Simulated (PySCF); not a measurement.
One of the candidates below gave these computed data.

All candidates are C5H9NOSi.

- Rotational structure: rotational constants A, B, C: 2.454, 1.487, 1.221 GHz [PBE0-D3(BJ)/def2-SVP]
- UV, strongest line: among the 6 lowest singlet transitions: S5 at 8.15 eV (152 nm, f = 0.027) [TDDFT wB97X-D/def2-SVPD]
- UV, first state: lowest singlet excitation: 7.47 eV (166 nm, f = 0.001) [TDDFT wB97X-D/def2-SVPD]
- Dipole: 3.71 D [wB97X-D/def2-SVPD]
- Polarisability: 86.3 au [wB97X-D/def2-SVPD]

Gas-phase values; electronic properties from PySCF, density fitting. Levels stand in brackets. One conformer (not necessarily the lowest) at the PBE0-D3(BJ)/def2-SVP geometry, without solvent, vibrations or thermal averaging.

Problem. Which candidate is it?
A. `Cn1cccc1O[SiH3]`
B. `N#C[C@@H]1COCC[SiH2]1`
C. `N#C[C@@H]1C[SiH2]CCO1`
D. `C[Si@@H]1CC[C@H](C#N)O1`

Solution. D. It is `C[Si@@H]1CC[C@H](C#N)O1`. Numbering: `[CH3:1][Si@@H:2]1[CH2:3][CH2:4][C@H:5]([C:6]#[N:7])[O:8]1`. Its formula, C5H9NOSi, gives 3 degrees of unsaturation: 1 ring and 2 π bonds in the structure found. The optimised geometry has point group C1 and is an asymmetric top.

The others, at the same levels:
- `N#C[C@@H]1COCC[SiH2]1` fails: its computed lowest singlet excitation is 7.20 eV (172 nm, f = 0.006) (against 7.47 eV), strongest line among the 6 lowest singlet transitions is S3 at 7.69 eV (161 nm, f = 0.023) (against S5 at 8.15 eV) and static isotropic polarisability is 89.9 au (against 86.3 au).
- `Cn1cccc1O[SiH3]` fails: its computed lowest singlet excitation is 5.34 eV (232 nm, f = 0.000) (against 7.47 eV), strongest line among the 6 lowest singlet transitions is S2 at 6.05 eV (205 nm, f = 0.168) (against S5 at 8.15 eV) and static isotropic polarisability is 95.3 au (against 86.3 au).
- `N#C[C@@H]1C[SiH2]CCO1` fails: its computed lowest singlet excitation is 7.21 eV (172 nm, f = 0.003) (against 7.47 eV), static isotropic polarisability is 90.2 au (against 86.3 au) and rotational constant A is 3.356 GHz (against 2.454 GHz).

Each candidate is one conformer, not necessarily the lowest. Dipoles, sizes and rotational constants follow the conformer. The torsions of the flexible species, by atom-mapped SMILES:
- `[CH3:1][n:2]1[cH:3][cH:4][cH:5][c:6]1[O:7][SiH3:8]`: C5–C6–O7–Si8 1°

The conformers of `C[Si@@H]1CC[C@H](C#N)O1`, `N#C[C@@H]1COCC[SiH2]1` and `N#C[C@@H]1C[SiH2]CCO1` aren't listed.

Wall-clock times with 17 atoms in the input: PBE0-D3(BJ)/def2-SVP geometry optimisation (2 runs), 56 s to 2.5 min each; TDDFT wB97X-D/def2-SVPD (4 runs), 81 s to 2.8 min each. They ran on one thread of Intel Xeon at 2.5 GHz (where recorded). This isn't a like-for-like benchmark. Some hosts were shared, so the times are rough.
